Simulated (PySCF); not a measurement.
## Finite-field polarisability of Xe⁺ (xenon, charge +1)

[Kr] 4d10 5s2 5p5, 2P determinant. All numbers are calculated (PySCF 2.14, scalar relativity through the core potential, in aug-cc-pwCVDZ-PP with ECP28MDF). Frozen: 4s2 4p6 4d10. Energy changes in a uniform field (μhartree):

```json
{"axis": "x", "F (au)": "0.0034", "HF": "-99.223", "MP2": "-98.279", "CCSD": "-98.466", "CCSD(T)": "-98.596"}
{"axis": "x", "F (au)": "0.0068", "HF": "-396.910", "MP2": "-393.137", "CCSD": "-393.886", "CCSD(T)": "-394.408"}
{"axis": "y", "F (au)": "0.0033", "HF": "-99.108", "MP2": "-99.100", "CCSD": "-99.557", "CCSD(T)": "-99.723"}
{"axis": "y", "F (au)": "0.0066", "HF": "-396.474", "MP2": "-396.447", "CCSD": "-398.277", "CCSD(T)": "-398.943"}
```

By symmetry the remaining axis equals y.

(1) Derive α along x at CCSD(T) from the two fields.

(2) And the mean polarisability at each level?

A double-zeta set is small for polarisabilities.

## Answers

(1) With ΔE = −αF²/2 − γF⁴/24, α = −(16 ΔE(F) − ΔE(2F))/(6F²) = 17.06 bohr³.

(2) The components xx, yy, zz at CCSD(T) are 17.06, 18.31, 18.31, the third axis being equal by symmetry to one of the two computed. Means: HF 17.86, MP2 17.80, CCSD 17.87, CCSD(T) 17.90 bohr³.
